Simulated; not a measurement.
Values are calculated unless marked as measured or tabulated.
Tb4+, 61 electrons, occupied as [Xe] 4f7.

Level of theory: scalar-relativistic Kohn-Sham, PBE, spin-polarised, spherical densities, finite nucleus; open shells are filled with parallel spins first (spin-orbit coupling, left out, can overturn this in heavy ions); Fermi nuclear charge, rms radius 5.06 fm (a radial shooting solver on a logarithmic mesh with Libxc functionals).

Energy parts (eV):
| part | energy |
|---|---|
| total | -318514.64 |
| kinetic | 342777.59 |
| electron-nucleus | -775179.73 |
| Hartree | 120810.68 |
| exchange-correlation | -6923.19 |

Orbitals (lengths in bohr, moments of r in powers of bohr):
\begin{tabular}{lrrrrr}
orbital & occ. & eigenvalue (eV) & <r^2> & <r^4> & <1/r> \\ \hline
1s down & 1 & -51903.83 & 0.0006317 & 1.063e-06 & 73.09 \\
1s up & 1 & -51903.83 & 0.0006317 & 1.063e-06 & 73.09 \\
2s up & 1 & -8648.836 & 0.009890 & 0.0001682 & 16.97 \\
2s down & 1 & -8648.775 & 0.009890 & 0.0001682 & 16.97 \\
2p up & 3 & -7691.671 & 0.007988 & 0.0001262 & 15.80 \\
2p down & 3 & -7691.629 & 0.007988 & 0.0001262 & 15.80 \\
3s up & 1 & -1962.540 & 0.06554 & 0.006479 & 6.233 \\
3s down & 1 & -1959.575 & 0.06541 & 0.006452 & 6.240 \\
3p up & 3 & -1667.293 & 0.06578 & 0.006806 & 5.851 \\
3p down & 3 & -1664.341 & 0.06562 & 0.006772 & 5.858 \\
3d up & 5 & -1282.041 & 0.05518 & 0.005414 & 5.550 \\
3d down & 5 & -1279.783 & 0.05500 & 0.005375 & 5.557 \\
4s up & 1 & -434.4414 & 0.3291 & 0.1572 & 2.635 \\
4s down & 1 & -427.7838 & 0.3293 & 0.1574 & 2.633 \\
4p up & 3 & -336.8850 & 0.3711 & 0.2053 & 2.422 \\
4p down & 3 & -330.3040 & 0.3715 & 0.2061 & 2.420 \\
4d up & 5 & -202.8572 & 0.4423 & 0.3158 & 2.142 \\
4d down & 5 & -196.3773 & 0.4447 & 0.3210 & 2.138 \\
5s up & 1 & -94.3990 & 1.782 & 4.594 & 1.055 \\
5s down & 1 & -91.2891 & 1.838 & 4.899 & 1.034 \\
5p up & 3 & -69.1993 & 2.324 & 7.997 & 0.9115 \\
5p down & 3 & -66.9063 & 2.412 & 8.631 & 0.8900 \\
4f up & 7 & -56.5496 & 0.7482 & 1.287 & 1.645 \\
4f down & 0 & -50.6339 & 0.8121 & 1.592 & 1.611 \\
\end{tabular}

The highest occupied level is 4f up at -56.550 eV. The spin density at the nucleus is 1.65 e/bohr^3 (1s 0.02, 2s -1.18, 3s -19.72, 4s 3.93, 5s 18.60). The density falls to 0.001 e/bohr^3 at r = 3.06 bohr.

Run on one thread of a shared host, so times are rough (Arm Neoverse N1): 0.33 s of CPU time, 0.33 s wall, 16 iterations on 2189 mesh points.
